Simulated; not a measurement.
Trial structure: SiBr4, multiplicity 1.

```xyz
5

Br    -1.1921    -1.4940    -1.1453
Si     0.0028     0.0137    -0.0253
Br    -1.1154     1.9050     0.1100
Br     1.9565     0.3397    -0.9852
Br     0.3482    -0.7644     2.0458
```
Charge 0, spin multiplicity 1.

Describe the outcome of relaxing it with PBE0/def2-TZVP, unrestricted.

After 4 energy evaluations the energy has fallen by 0.61 kcal/mol and the intended bonds are there, in a shape that is tetrahedral. The end point (Td): minimum.

Final distances Si2–Br1 2.195 Å, Si2–Br3 2.195 Å, Si2–Br4 2.195 Å, Si2–Br5 2.195 Å; angles at Si2 109, 109, 109, 109, 109, 109°.

No other multiplicity that converged ends lower. At the end point <S²> = 0.00. Bonds are judged by distance (1.2 times the sum of covalent radii, 1.32 for bridging hydrogen, 1.5 where pieces are held stiffly; atoms across a flat four-ring of two O, N, S or halogen bridges, and doubly bridged s-block atoms, are not joined).
